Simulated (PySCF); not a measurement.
The aim was a calculation of C4H8, charge +1, doublet, geometry from GFN2-xTB (a state made from the parent by changing its charge; the spin is typed, not shown lowest) with B3LYP/6-31G, IEF-PCM(water) (PySCF).

PySCF was given this input:
```python
from pyscf import gto, scf, dft, solvent

mol = gto.Mole()
mol.atom = '''
    C    -1.135776   -0.866780    0.114755
    C    -0.009413    0.060117    0.006364
    C     1.340407   -0.440126   -0.253105
    C    -0.222653    1.422006    0.150535
    H    -1.315075   -1.071134    1.181724
    H    -0.938860   -1.828145   -0.356361
    H    -2.071633   -0.432180   -0.241682
    H     1.458563   -1.491018    0.004992
    H     2.111966    0.174591    0.214413
    H     1.538854   -0.358063   -1.333020
    H     0.560879    2.140365   -0.043314
    H    -1.180084    1.814283    0.461957
'''
mol.basis = '6-31g'
mol.charge = 1
mol.spin = 1
mol.verbose = 3
mol.build()

mf = dft.UKS(mol)
mf.xc = 'b3lyp'
mf.PCM()
mf.kernel()
```

What the program printed (banner, timings and long lists left out):

```
converged SCF energy = -156.865517081779  <S^2> = 0.75176567  2S+1 = 2.0017649
```

Q: Diagnose this run.

A: mf.PCM() returns a new object, which wasn't kept. The run ends without an error, but with the wrong result: -156.86552 Eh against -156.95993 Eh for the correct input (59.24 kcal/mol). Mend: mf = mf.PCM().
```diff
 mf.xc = 'b3lyp'
-mf.PCM()
+mf = mf.PCM()
+mf.with_solvent.method = 'IEF-PCM'
+mf.with_solvent.eps = 78.3553
 mf.kernel()
```
